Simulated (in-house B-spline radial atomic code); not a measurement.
Spin-orbit splittings of orbital energies (j = l + 1/2 less j = l - 1/2) and ratios of mean radii (lower j over upper j) along the 23-electron series, configuration [Ar] 3d5. Computed with a B-spline radial code for spherical atoms: Dirac-Hartree-Fock, average of the configuration, finite nuclei.

```json
{"ion": "Tl58+", "Z": "81", "splitting of 2p (eV)": "2091.45", "radius ratio of 2p": "0.8662", "splitting of 3p (eV)": "518.56", "radius ratio of 3p": "0.92129", "splitting of 3d (eV)": "113.61", "radius ratio of 3d": "0.9728"}
{"ion": "Pb59+", "Z": "82", "splitting of 2p (eV)": "2216.81", "radius ratio of 2p": "0.8624", "splitting of 3p (eV)": "551.15", "radius ratio of 3p": "0.91902", "splitting of 3d (eV)": "120.35", "radius ratio of 3d": "0.97207"}
{"ion": "Bi60+", "Z": "83", "splitting of 2p (eV)": "2348.53", "radius ratio of 2p": "0.85853", "splitting of 3p (eV)": "585.45", "radius ratio of 3p": "0.9167", "splitting of 3d (eV)": "127.39", "radius ratio of 3d": "0.97133"}
{"ion": "Po61+", "Z": "84", "splitting of 2p (eV)": "2486.89", "radius ratio of 2p": "0.85457", "splitting of 3p (eV)": "621.54", "radius ratio of 3p": "0.91433", "splitting of 3d (eV)": "134.75", "radius ratio of 3d": "0.97058"}
{"ion": "At62+", "Z": "85", "splitting of 2p (eV)": "2632.23", "radius ratio of 2p": "0.85054", "splitting of 3p (eV)": "659.52", "radius ratio of 3p": "0.91191", "splitting of 3d (eV)": "142.42", "radius ratio of 3d": "0.96982"}
{"ion": "Rn63+", "Z": "86", "splitting of 2p (eV)": "2784.8", "radius ratio of 2p": "0.84643", "splitting of 3p (eV)": "699.46", "radius ratio of 3p": "0.90943", "splitting of 3d (eV)": "150.42", "radius ratio of 3d": "0.96905"}
{"ion": "Fr64+", "Z": "87", "splitting of 2p (eV)": "2945.04", "radius ratio of 2p": "0.84223", "splitting of 3p (eV)": "741.47", "radius ratio of 3p": "0.9069", "splitting of 3d (eV)": "158.76", "radius ratio of 3d": "0.96827"}
{"ion": "Ra65+", "Z": "88", "splitting of 2p (eV)": "3113.24", "radius ratio of 2p": "0.83795", "splitting of 3p (eV)": "785.64", "radius ratio of 3p": "0.90431", "splitting of 3d (eV)": "167.45", "radius ratio of 3d": "0.96748"}
{"ion": "Ac66+", "Z": "89", "splitting of 2p (eV)": "3289.85", "radius ratio of 2p": "0.83358", "splitting of 3p (eV)": "832.08", "radius ratio of 3p": "0.90166", "splitting of 3d (eV)": "176.49", "radius ratio of 3d": "0.96668"}
{"ion": "Th67+", "Z": "90", "splitting of 2p (eV)": "3475.11", "radius ratio of 2p": "0.82913", "splitting of 3p (eV)": "880.87", "radius ratio of 3p": "0.89896", "splitting of 3d (eV)": "185.91", "radius ratio of 3d": "0.96587"}
{"ion": "Pa68+", "Z": "91", "splitting of 2p (eV)": "3669.68", "radius ratio of 2p": "0.82458", "splitting of 3p (eV)": "932.18", "radius ratio of 3p": "0.89619", "splitting of 3d (eV)": "195.71", "radius ratio of 3d": "0.96504"}
{"ion": "U69+", "Z": "92", "splitting of 2p (eV)": "3873.68", "radius ratio of 2p": "0.81995", "splitting of 3p (eV)": "986.05", "radius ratio of 3p": "0.89336", "splitting of 3d (eV)": "205.9", "radius ratio of 3d": "0.96421"}
{"ion": "Np70+", "Z": "93", "splitting of 2p (eV)": "4087.97", "radius ratio of 2p": "0.8152", "splitting of 3p (eV)": "1042.72", "radius ratio of 3p": "0.89046", "splitting of 3d (eV)": "216.48", "radius ratio of 3d": "0.96336"}
{"ion": "Pu71+", "Z": "94", "splitting of 2p (eV)": "4312.6", "radius ratio of 2p": "0.81038", "splitting of 3p (eV)": "1102.18", "radius ratio of 3p": "0.8875", "splitting of 3d (eV)": "227.49", "radius ratio of 3d": "0.96251"}
{"ion": "Am72+", "Z": "95", "splitting of 2p (eV)": "4548.45", "radius ratio of 2p": "0.80544", "splitting of 3p (eV)": "1164.69", "radius ratio of 3p": "0.88447", "splitting of 3d (eV)": "238.91", "radius ratio of 3d": "0.96164"}
{"ion": "Cm73+", "Z": "96", "splitting of 2p (eV)": "4796.09", "radius ratio of 2p": "0.8004", "splitting of 3p (eV)": "1230.41", "radius ratio of 3p": "0.88136", "splitting of 3d (eV)": "250.77", "radius ratio of 3d": "0.96076"}
{"ion": "Bk74+", "Z": "97", "splitting of 2p (eV)": "5055.86", "radius ratio of 2p": "0.79525", "splitting of 3p (eV)": "1299.42", "radius ratio of 3p": "0.87819", "splitting of 3d (eV)": "263.08", "radius ratio of 3d": "0.95987"}
{"ion": "Cf75+", "Z": "98", "splitting of 2p (eV)": "5328.44", "radius ratio of 2p": "0.79", "splitting of 3p (eV)": "1371.9", "radius ratio of 3p": "0.87494", "splitting of 3d (eV)": "275.85", "radius ratio of 3d": "0.95897"}
```

Problem. With what power of Z does the column «splitting of 3d (eV)» change over this range?

Solution. A fit of the logarithm of its size against log Z from Z = 81 to 98 has slope 4.66. An unscreened hydrogenic electron would give 4 at low Z; screening and relativity both raise the apparent power.

Time and hardware: 18 timed runs behind this needed 0.31 to 2.3 s of wall time each (median 0.53 s), on one thread (processor not recorded).
